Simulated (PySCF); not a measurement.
PySCF input file for C₄H₆O₂Si, SMILES Oc1cc([SiH3])co1, ωB97X/def2-TZVP. Coordinates come from a r2SCAN-D4/def2-SVP optimisation. The geometry has at least one imaginary mode, so it is a saddle point at that level. This is a generated structure with no PubChem entry under its InChIKey; it may be hypothetical. The values are those of a single conformer.

```python
import numpy as np
from pyscf import gto, scf, dft, lo
from pyscf.data import radii
from pyscf.prop.polarizability import rks as pol

mol = gto.M(
    atom='''
    O     0.54490588   -2.86125364   -0.00000000
    C     0.22106735   -1.56426687   -0.00000000
    C     0.92620503   -0.38862821   -0.00000000
    C    -0.06806809    0.66375818   -0.00000000
    Si    0.24380163    2.50300332   -0.00000000
    C    -1.27679924    0.01804043    0.00000000
    O    -1.10307801   -1.34044524    0.00000000
    H     1.50837864   -2.93099970   -0.00000000
    H     2.00918383   -0.27467328    0.00000001
    H    -0.34349068    3.16026223   -1.20725043
    H     1.71916763    2.73295850    0.00000001
    H    -0.34349069    3.16026224    1.20725043
    H    -2.31202487    0.35031332   -0.00000001
    ''',
    basis='def2-TZVP',
    charge=0,
    spin=0,
    symmetry=True,
    max_memory=1600,
    verbose=4,
)
mf = dft.RKS(mol, xc='wb97x').density_fit(auxbasis='def2-universal-jkfit')
mf.grids.level = 3
mf.conv_tol = 1e-10
mf.max_cycle = 100
mf.kernel()
mf.analyze()

# [left out here: the lines that compute and print the populations, bond orders and multipoles]
```

Output:

```
[...]
MO #254 (A' #172), energy= 22.282183371526 occ= 0
MO #255 (A' #173), energy= 22.6455692910472 occ= 0
MO #256 (A' #174), energy= 22.813839364304 occ= 0
MO #257 (A' #175), energy= 23.2777348530779 occ= 0
MO #258 (A' #176), energy= 43.8984676418715 occ= 0
MO #259 (A' #177), energy= 44.0726418394299 occ= 0
 ** Mulliken pop on meta-lowdin orthogonal AOs  **
 ** Mulliken pop  **
pop of  0 O 1s            1.99995
pop of  0 O 2s            1.59349
pop of  0 O 3s            0.00479
pop of  0 O 4s            0.00086
pop of  0 O 5s            0.00003
pop of  0 O 2px           1.47263
pop of  0 O 2py           1.47573
pop of  0 O 2pz           1.86870
pop of  0 O 3px           0.00706
pop of  0 O 3py           0.00446
pop of  0 O 3pz           0.00371
pop of  0 O 4px           0.00051
pop of  0 O 4py           0.00020
pop of  0 O 4pz           0.00045
pop of  0 O 3dxy          0.00179
pop of  0 O 3dyz          0.00189
pop of  0 O 3dz^2         0.00378
pop of  0 O 3dxz          0.00083
pop of  0 O 3dx2-y2       0.00558
pop of  0 O 4dxy          0.00015
pop of  0 O 4dyz          0.00009
pop of  0 O 4dz^2         0.00038
pop of  0 O 4dxz          0.00006
pop of  0 O 4dx2-y2       0.00023
pop of  0 O 4f-3          0.00015
pop of  0 O 4f-2          0.00004
pop of  0 O 4f-1          0.00020
pop of  0 O 4f+0          0.00019
pop of  0 O 4f+1          0.00030
pop of  0 O 4f+2          0.00000
pop of  0 O 4f+3          0.00038
pop of  1 C 1s            1.99992
pop of  1 C 2s            0.88236
pop of  1 C 3s            0.00701
pop of  1 C 4s            0.00070
pop of  1 C 5s            0.00023
pop of  1 C 2px           0.80834
pop of  1 C 2py           0.86167
pop of  1 C 2pz           1.01072
pop of  1 C 3px           0.00908
pop of  1 C 3py           0.00897
pop of  1 C 3pz           0.00256
pop of  1 C 4px           0.00094
pop of  1 C 4py           0.00067
pop of  1 C 4pz           0.00017
pop of  1 C 3dxy          0.00263
pop of  1 C 3dyz          0.00490
pop of  1 C 3dz^2         0.00231
pop of  1 C 3dxz          0.00352
pop of  1 C 3dx2-y2       0.00208
pop of  1 C 4dxy          0.00056
pop of  1 C 4dyz          0.00006
pop of  1 C 4dz^2         0.00025
pop of  1 C 4dxz          0.00006
pop of  1 C 4dx2-y2       0.00118
pop of  1 C 4f-3          0.00038
pop of  1 C 4f-2          0.00006
pop of  1 C 4f-1          0.00107
pop of  1 C 4f+0          0.00078
pop of  1 C 4f+1          0.00067
pop of  1 C 4f+2          0.00011
pop of  1 C 4f+3          0.00067
pop of  2 C 1s            1.99991
pop of  2 C 2s            0.97633
pop of  2 C 3s            0.00307
pop of  2 C 4s            0.00044
pop of  2 C 5s            0.00011
pop of  2 C 2px           1.08491
pop of  2 C 2py           0.99872
pop of  2 C 2pz           1.18407
pop of  2 C 3px           0.00321
pop of  2 C 3py           0.00403
pop of  2 C 3pz           0.00631
pop of  2 C 4px           0.00078
pop of  2 C 4py           0.00118
pop of  2 C 4pz           0.00027
pop of  2 C 3dxy          0.00181
pop of  2 C 3dyz          0.00103
pop of  2 C 3dz^2         0.00228
pop of  2 C 3dxz          0.00066
pop of  2 C 3dx2-y2       0.00087
pop of  2 C 4dxy          0.00020
pop of  2 C 4dyz          0.00009
pop of  2 C 4dz^2         0.00018
pop of  2 C 4dxz          0.00015
pop of  2 C 4dx2-y2       0.00067
pop of  2 C 4f-3          0.00017
pop of  2 C 4f-2          0.00005
pop of  2 C 4f-1          0.00029
pop of  2 C 4f+0          0.00054
pop of  2 C 4f+1          0.00082
pop of  2 C 4f+2          0.00005
pop of  2 C 4f+3          0.00066
pop of  3 C 1s            1.99991
pop of  3 C 2s            1.01859
pop of  3 C 3s            0.00245
pop of  3 C 4s            0.00124
pop of  3 C 5s            0.00017
pop of  3 C 2px           1.02603
pop of  3 C 2py           1.15393
pop of  3 C 2pz           1.06101
pop of  3 C 3px           0.00313
pop of  3 C 3py           0.00219
pop of  3 C 3pz           0.00365
pop of  3 C 4px           0.00062
pop of  3 C 4py           0.00196
pop of  3 C 4pz           0.00021
pop of  3 C 3dxy          0.00093
pop of  3 C 3dyz          0.00058
pop of  3 C 3dz^2         0.00271
pop of  3 C 3dxz          0.00138
pop of  3 C 3dx2-y2       0.00134
pop of  3 C 4dxy          0.00051
pop of  3 C 4dyz          0.00034
pop of  3 C 4dz^2         0.00026
pop of  3 C 4dxz          0.00009
pop of  3 C 4dx2-y2       0.00058
pop of  3 C 4f-3          0.00072
pop of  3 C 4f-2          0.00006
pop of  3 C 4f-1          0.00084
pop of  3 C 4f+0          0.00052
pop of  3 C 4f+1          0.00034
pop of  3 C 4f+2          0.00006
pop of  3 C 4f+3          0.00030
pop of  4 Si 1s           1.99999
pop of  4 Si 2s           1.99968
pop of  4 Si 3s           1.04856
pop of  4 Si 4s           0.00304
pop of  4 Si 5s           0.00019
pop of  4 Si 2px          1.99985
pop of  4 Si 2py          1.99986
pop of  4 Si 2pz          1.99986
pop of  4 Si 3px          0.82125
pop of  4 Si 3py          0.70704
pop of  4 Si 3pz          0.83235
pop of  4 Si 4px          0.00880
pop of  4 Si 4py          0.00922
pop of  4 Si 4pz          0.00950
pop of  4 Si 5px          0.00054
pop of  4 Si 5py          0.00125
pop of  4 Si 5pz          0.00043
pop of  4 Si 6px          0.00005
pop of  4 Si 6py          0.00009
pop of  4 Si 6pz          0.00004
pop of  4 Si 3dxy         0.00196
pop of  4 Si 3dyz         0.00905
pop of  4 Si 3dz^2        0.00710
pop of  4 Si 3dxz         0.00563
pop of  4 Si 3dx2-y2      0.00879
pop of  4 Si 4dxy         0.00147
pop of  4 Si 4dyz         0.00158
pop of  4 Si 4dz^2        0.00121
pop of  4 Si 4dxz         0.00102
pop of  4 Si 4dx2-y2      0.00197
pop of  4 Si 4f-3         0.00033
pop of  4 Si 4f-2         0.00019
pop of  4 Si 4f-1         0.00069
pop of  4 Si 4f+0         0.00006
pop of  4 Si 4f+1         0.00055
pop of  4 Si 4f+2         0.00003
pop of  4 Si 4f+3         0.00051
pop of  5 C 1s            1.99991
pop of  5 C 2s            0.97110
pop of  5 C 3s            0.00438
pop of  5 C 4s            0.00056
pop of  5 C 5s            0.00013
pop of  5 C 2px           1.10387
pop of  5 C 2py           0.76083
pop of  5 C 2pz           1.09390
pop of  5 C 3px           0.00485
pop of  5 C 3py           0.00816
pop of  5 C 3pz           0.00525
pop of  5 C 4px           0.00068
pop of  5 C 4py           0.00077
pop of  5 C 4pz           0.00035
pop of  5 C 3dxy          0.00219
pop of  5 C 3dyz          0.00266
pop of  5 C 3dz^2         0.00219
pop of  5 C 3dxz          0.00090
pop of  5 C 3dx2-y2       0.00213
pop of  5 C 4dxy          0.00046
pop of  5 C 4dyz          0.00013
pop of  5 C 4dz^2         0.00016
pop of  5 C 4dxz          0.00020
pop of  5 C 4dx2-y2       0.00062
pop of  5 C 4f-3          0.00062
pop of  5 C 4f-2          0.00007
pop of  5 C 4f-1          0.00040
pop of  5 C 4f+0          0.00046
pop of  5 C 4f+1          0.00090
pop of  5 C 4f+2          0.00004
pop of  5 C 4f+3          0.00023
pop of  6 O 1s            1.99995
pop of  6 O 2s            1.57898
pop of  6 O 3s            0.00437
pop of  6 O 4s            0.00062
pop of  6 O 5s            0.00002
pop of  6 O 2px           1.46837
pop of  6 O 2py           1.47014
pop of  6 O 2pz           1.69272
pop of  6 O 3px           0.00479
pop of  6 O 3py           0.00604
pop of  6 O 3pz           0.00259
pop of  6 O 4px           0.00021
pop of  6 O 4py           0.00019
pop of  6 O 4pz           0.00040
pop of  6 O 3dxy          0.00127
pop of  6 O 3dyz          0.00142
pop of  6 O 3dz^2         0.00337
pop of  6 O 3dxz          0.00195
pop of  6 O 3dx2-y2       0.00496
pop of  6 O 4dxy          0.00012
pop of  6 O 4dyz          0.00007
pop of  6 O 4dz^2         0.00039
pop of  6 O 4dxz          0.00010
pop of  6 O 4dx2-y2       0.00023
pop of  6 O 4f-3          0.00022
pop of  6 O 4f-2          0.00005
pop of  6 O 4f-1          0.00018
pop of  6 O 4f+0          0.00019
pop of  6 O 4f+1          0.00019
pop of  6 O 4f+2          0.00001
pop of  6 O 4f+3          0.00019
pop of  7 H 1s            0.61719
pop of  7 H 2s            0.00886
pop of  7 H 3s            0.00648
pop of  7 H 2px           0.00088
pop of  7 H 2py           0.00089
pop of  7 H 2pz           0.00172
pop of  8 H 1s            0.86868
pop of  8 H 2s            0.00436
pop of  8 H 3s            0.00248
pop of  8 H 2px           0.00082
pop of  8 H 2py           0.00008
pop of  8 H 2pz           0.00026
pop of  9 H 1s            1.09384
pop of  9 H 2s            0.00250
pop of  9 H 3s            0.00069
pop of  9 H 2px           0.00072
pop of  9 H 2py           0.00079
pop of  9 H 2pz           0.00280
pop of  10 H 1s           1.09398
pop of  10 H 2s           0.00226
pop of  10 H 3s           0.00048
pop of  10 H 2px          0.00397
pop of  10 H 2py          0.00013
pop of  10 H 2pz          0.00004
pop of  11 H 1s           1.09384
pop of  11 H 2s           0.00250
pop of  11 H 3s           0.00069
pop of  11 H 2px          0.00072
pop of  11 H 2py          0.00079
pop of  11 H 2pz          0.00280
pop of  12 H 1s           0.85183
pop of  12 H 2s           0.00648
pop of  12 H 3s           0.00308
pop of  12 H 2px          0.00090
pop of  12 H 2py          0.00023
pop of  12 H 2pz          0.00029
 [note: PySCF takes these on meta-Lowdin orbitals]
 ** Mulliken atomic charges  **
charge of    0O =     -0.44860
charge of    1C =      0.38537
charge of    2C =     -0.27386
charge of    3C =     -0.28668
charge of    4Si =      0.51626
charge of    5C =      0.03090
charge of    6O =     -0.24432
charge of    7H =      0.36398
charge of    8H =      0.12331
charge of    9H =     -0.10135
charge of   10H =     -0.10086
charge of   11H =     -0.10135
charge of   12H =      0.13719
Dipole moment(X, Y, Z, Debye):  1.61183, -0.27256,  0.00000
Mulliken charges [-0.3998  0.3451 -0.3247 -0.1469  0.2696 -0.0504 -0.2266  0.343   0.1528
 -0.0392 -0.0469 -0.0392  0.1631] spin [0. 0. 0. 0. 0. 0. 0. 0. 0. 0. 0. 0. 0.]
lowdin charges [ 0.101  -0.4012 -0.2064 -0.3036  0.3144 -0.2304  0.3554  0.2057  0.1402
 -0.0379 -0.0349 -0.0379  0.1355] spin [0. 0. 0. 0. 0. 0. 0. 0. 0. 0. 0. 0. 0.]
meta_lowdin charges [-0.4486  0.3854 -0.2739 -0.2867  0.5163  0.0309 -0.2443  0.364   0.1233
 -0.1013 -0.1009 -0.1013  0.1372] spin [0. 0. 0. 0. 0. 0. 0. 0. 0. 0. 0. 0. 0.]
IAO charges [-0.4709  0.3946 -0.3078 -0.3447  0.668   0.0071 -0.2522  0.3858  0.1522
 -0.1338 -0.1327 -0.1338  0.1682] spin [0. 0. 0. 0. 0. 0. 0. 0. 0. 0. 0. 0. 0.]
bond order O1-C2: Mayer 1.183, Wiberg (Lowdin) 1.756
bond order O1-C3: Mayer 0.007, Wiberg (Lowdin) 0.149
bond order C2-C3: Mayer 1.653, Wiberg (Lowdin) 1.717
bond order C2-C4: Mayer -0.016, Wiberg (Lowdin) 0.291
bond order C3-C4: Mayer 1.194, Wiberg (Lowdin) 1.331
bond order C3-Si5: Mayer 0.032, Wiberg (Lowdin) 0.151
bond order C4-Si5: Mayer 0.949, Wiberg (Lowdin) 1.093
bond order C2-C6: Mayer 0.069, Wiberg (Lowdin) 0.315
bond order C3-C6: Mayer 0.020, Wiberg (Lowdin) 0.307
bond order C4-C6: Mayer 1.675, Wiberg (Lowdin) 1.767
bond order Si5-C6: Mayer 0.054, Wiberg (Lowdin) 0.213
bond order O1-O7: Mayer -0.011, Wiberg (Lowdin) 0.101
bond order C2-O7: Mayer 1.149, Wiberg (Lowdin) 1.560
bond order C3-O7: Mayer 0.021, Wiberg (Lowdin) 0.192
bond order C4-O7: Mayer 0.032, Wiberg (Lowdin) 0.197
bond order C6-O7: Mayer 1.051, Wiberg (Lowdin) 1.496
bond order O1-H8: Mayer 0.871, Wiberg (Lowdin) 0.977
bond order C2-H8: Mayer 0.019, Wiberg (Lowdin) 0.115
bond order C3-H9: Mayer 0.922, Wiberg (Lowdin) 0.849
bond order Si5-H10: Mayer 0.958, Wiberg (Lowdin) 0.952
bond order Si5-H11: Mayer 0.959, Wiberg (Lowdin) 0.946
bond order Si5-H12: Mayer 0.958, Wiberg (Lowdin) 0.952
bond order C6-H13: Mayer 0.958, Wiberg (Lowdin) 0.877
dipole / D [ 1.6118 -0.2726  0.    ] traceless quadrupole (Buckingham) / D A [[  8.7732 -10.6174   0.    ]
 [-10.6174  -3.7093   0.    ]
 [  0.       0.      -5.0639]]
ESP charges [-0.5797  0.5563 -0.6784  0.2002  0.1233 -0.3022 -0.1097  0.4501  0.2409
 -0.0496 -0.0272 -0.0496  0.2258]
Isotropic polarizability 76.579222344
Polarizability anisotropy 36.94515327
```

Self-consistency was reached.

Cost: around 2.9 core-minutes (rough).
